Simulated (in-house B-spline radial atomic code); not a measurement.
**Ionising Rf III (Rf2+) with different functionals**

Computed with a B-spline radial code for spherical atoms: four-component Dirac-Coulomb Hamiltonian, Fermi nucleus of rms radius 5.95324 fm, spin-restricted, spherical fractional occupations for the functionals, and exact exchange of hybrids averaged over the configuration. The ionisation energy is the difference of two self-consistent energies, [Rn] 5f14 7s2 → [Rn] 5f14 7s1, without Breit or QED terms; ε is the level of the shell that loses the electron (mean over j).

| method | rung | ΔSCF (eV) | -ε(7s) (eV) |
| --- | --- | --- | --- |
| PBE0 | global hybrid | 23.77 | 21.01 |
| B97-1 | global hybrid | 23.79 | 20.83 |
| HSE06 | range-separated hybrid | ? | ? |
| wB97X | range-separated hybrid | ? | ? |

Question: What does wB97X give?

Answer: ΔSCF 23.90 eV, and -ε(7s) = 23.34 eV.

Question: What does HSE06 give?

Answer: ΔSCF 23.83 eV, and -ε(7s) = 20.71 eV.

Question: Among the functionals, which spreads more, the ΔSCF values or the orbital energies?

Answer: The orbital energies: ΔSCF values span about 0.14 eV and the orbital energies 2.63 eV; here energy differences depend much less on the functional than eigenvalues do.

Question: How do they compare with the NIST value?

Answer: NIST lists 23.84 eV ± 0.04 (tabulated theory, ground level to ground level). Errors run from -0.07 to +0.06 eV; all lie within about twice that uncertainty, so the table can't rank the methods.

Run times: 4 timed runs behind this took 5.8 to 30 s of wall time each, on one thread (processor not recorded).
